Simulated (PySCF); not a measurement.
Species: C₂H₄F₂OSi.
SMILES with atom numbers: `[CH2:1]=[CH:2][O:3][SiH:4]([F:5])[F:6]` (hydrogens: H7, H8 on C1; H9 on C2; H10 on Si4)

A linear-response calculation (PySCF, def2-SVPD basis, gas phase, vertical, core orbitals frozen in the response) gave these numbers; the functional is withheld.

Orbital energies (eV): HOMO-3 -13.10, HOMO-2 -12.52, HOMO-1 -11.64, HOMO -8.80, LUMO 1.12, LUMO+1 1.19, LUMO+2 1.64.

```
state  E (eV)       f  main configurations (H = HOMO, L = LUMO)
   S1    6.97   0.070        H→L (56%), H→L+1 (18%), H→L+2 (9%)
   S2    7.15   0.382                    H→L+1 (53%), H→L (35%)
   S3    7.61   0.021                               H→L+2 (78%)
   S4    7.85   0.018                  H→L+5 (67%), H→L+3 (17%)
   S5    8.03  0.0058     H→L+3 (61%), H→L+4 (14%), H→L+5 (10%)
   S6    8.17  0.0046      H→L+4 (42%), H→L+6 (23%), H→L+1 (9%)
```

Triplets, Tamm–Dancoff:

```csv
state,E (eV),λ (nm),"main configurations (H = HOMO, L = LUMO)"
T1,4.26,291.0,"H→L (55%), H→L+1 (26%), H→L+3 (10%)"
T2,6.85,181.0,"H→L+1 (38%), H→L (22%), H→L+3 (15%)"
T3,7.43,167.0,"H→L+2 (71%), H→L (13%)"
T4,7.64,162.2,"H→L+5 (72%), H→L+3 (14%)"
```

Vertical ionisation energy by ΔSCF with the same functional: 9.81 eV. Mean static polarisability: 52.6 au.

Problem. Which of these was used?
A. CAM-B3LYP
B. PBE
C. HF
D. B3LYP

Solution. A. CAM-B3LYP is range-separated, 19% exact exchange at short range and 65% at long range (ω = 0.33 bohr⁻¹). In this run −ε(HOMO) = 8.80 eV differs from the ΔSCF value by -1.01 eV, and S1 differs from the orbital gap of 9.92 eV by -2.95 eV. The ratio −ε(HOMO)/IP is 0.90. Small neutral molecules mostly give 0.85 to 0.93 with CAM-B3LYP, 0.5 to 0.7 with PBE, 0.67 to 0.83 with B3LYP; with Hartree–Fock the ratio is 1 or more (Koopmans' value less the relaxation energy is the ΔSCF value).

Computed with TDDFT CAM-B3LYP/def2-SVPD, vertical, gas phase, core orbitals frozen in the response (PySCF 2.14.0, density-fitted response routines). One conformer (not necessarily the lowest) at the PBE0-D3(BJ)/def2-SVP geometry, without solvent, vibrations or thermal averaging.

The values belong to the conformer `[CH2:1]=[CH:2][O:3][SiH:4]([F:5])[F:6]`: C1–C2–O3–Si4 165°, C2–O3–Si4–F5 -81°.

The TDDFT CAM-B3LYP/def2-SVPD run behind this (10 atoms in its input) took 31 s of wall time on one thread (processor not recorded).
